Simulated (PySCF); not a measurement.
BrCs, charge +2, triplet, at the geometry of the source list (a state made from the parent by changing its charge; the spin is typed, not shown lowest) (core potentials on Cs).

Here is a job for PySCF.
```python
from pyscf import gto, scf

mol = gto.M(
    atom='''
Cs   -1.02520000   -0.71830000   -0.87230000
Br    1.02520000    0.71830000    0.87230000
''',
    basis='def2-sv(p)',
    ecp={'Cs': 'def2-sv(p)'},
    charge=2,
    spin=2,
    verbose=4,
)

mf = scf.ROHF(mol)
mf.kernel()
```

### Question
What does this run give for the total energy, nuclear repulsion energy, Mulliken (on the basis functions themselves) charges in atom order?

### Answer

```
Item                                                                            Result
------------------------------------------------------------------  ------------------
total energy                                                             -2591.2274 Eh
nuclear repulsion energy                                                    54.6260 Eh
Mulliken (on the basis functions themselves) charges in atom order  Cs1 1.03, Br2 0.97
```

These values belong to the state on which the SCF converged, which isn't shown to be the lowest.
